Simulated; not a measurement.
Species: Te3+. Configuration: [Kr] 4d10 5s2 5p1.

All-electron calculation, Dirac Kohn-Sham, PBEsol, spin-unpolarised, spherical densities, finite nucleus; open shells are shared between the two j in proportion to 2j + 1; Fermi nuclear charge, rms radius 4.7423 fm. Program: a radial shooting solver on a logarithmic mesh with Libxc functionals.

Energy parts (hartree):
| part | energy |
|---|---|
| total | -6791.68343 |
| kinetic | 7181.75979 |
| electron-nucleus | -16446.09081 |
| Hartree | 2644.86179 |
| exchange-correlation | -172.21420 |

Orbitals (lengths in bohr, moments of r in powers of bohr; r(max) is where P^2 peaks):
orbital,occ.,eigenvalue (hartree),<1/r>,r(max),small-component weight
1s1/2,2,-1162.015,55.55,0.01794,3.66e-02
2s1/2,2,-179.1217,12.94,0.1015,7.80e-03
2p1/2,2,-167.9273,12.92,0.07796,7.83e-03
2p3/2,4,-157.8476,11.96,0.08266,7.44e-03
3s1/2,2,-36.55492,4.600,0.2930,2.29e-03
3p1/2,2,-31.94945,4.511,0.2793,2.23e-03
3p3/2,4,-30.07087,4.273,0.2899,2.13e-03
3d3/2,4,-21.93682,4.126,0.2360,2.01e-03
3d5/2,6,-21.54380,4.065,0.2390,1.98e-03
4s1/2,2,-7.16319,1.837,0.7011,6.45e-04
4p1/2,2,-5.57895,1.725,0.7213,5.83e-04
4p3/2,4,-5.22033,1.648,0.7458,5.51e-04
4d3/2,4,-2.68875,1.388,0.8053,4.09e-04
4d5/2,6,-2.63417,1.368,0.8142,4.01e-04
4f5/2,0,-0.43128,0.4330,2.591,4.86e-05
4f7/2,0,-0.43068,0.4309,2.601,4.80e-05
5s1/2,2,-1.57202,0.6810,1.727,1.23e-04
5p1/2,0.333333,-1.19499,0.5942,1.936,9.63e-05
5p3/2,0.666667,-1.14941,0.5733,2.003,9.12e-05
5d3/2,0,-0.65556,0.4148,2.696,5.24e-05
5d5/2,0,-0.65048,0.4116,2.721,5.19e-05
6s1/2,0,-0.60627,0.3195,3.912,3.76e-05

The highest occupied level is 5p3/2 at -31.277 eV. The density falls to 0.001 e/bohr^3 at r = 3.60 bohr. The electron density at the nucleus is 2.277e+05 e/bohr^3. For comparison, the ionisation energy in NIST's Atomic Spectra Database is 37.416 eV (measured). In exact Kohn-Sham theory the highest level is minus the ionisation energy, but local and semilocal functionals leave it too shallow, through self-interaction and a potential that decays too fast; potentials with the right tail come closer.

Beside tabulated values, note that spin-unpolarised runs miss the spin-polarisation part of the exchange energy of open shells.

The calculation behind this needed 0.14 s of wall time on one thread (processor not recorded).
